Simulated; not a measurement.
The same redistribution along the group F, Cl, Br.

Computed with an electronic-structure code on PBE0-D4/def2-TZVP structures; ΔE is electronic, products minus reactants. CCSD(T)/CBS is the MP2 limit (def2-TZVPP, def2-QZVPP) plus CCSD(T) − MP2 in def2-TZVPP, frozen cores. This one scheme is used for every species. For Br outer-core shells are correlated without core-valence functions, which leaves a few kJ/mol of doubt a bond. Scalar relativity is left out up to krypton.

```
                                   reaction  CCSD(T)/CBS(def2) (kcal/mol)
  `F[SiH]` + `BN(C)C` → `CN(C)[SiH]` + `BF`                          10.6
`[SiH]Cl` + `BN(C)C` → `CN(C)[SiH]` + `BCl`                             ?
`[SiH]Br` + `BN(C)C` → `CN(C)[SiH]` + `BBr`                          17.3
```

Problem. Fill in the missing values. (Best estimate.)

Solution. The program gave: `[SiH]Cl` + `BN(C)C` → `CN(C)[SiH]` + `BCl`: +15.0 kcal/mol.

Largest T1 diagnostic: 0.015, for `F[SiH]`.

Wall times of runs on species here (3 to 12 atoms): PBE0-D4/def2-TZVPP single point (8 runs), 0.3 to 6 s each; MP2/def2-QZVPP single point (2 runs), 16 to 55 s each. They ran on 2 to 4 threads of Arm Neoverse V2 (where recorded). Some hosts were shared with other jobs. The program was a development build.
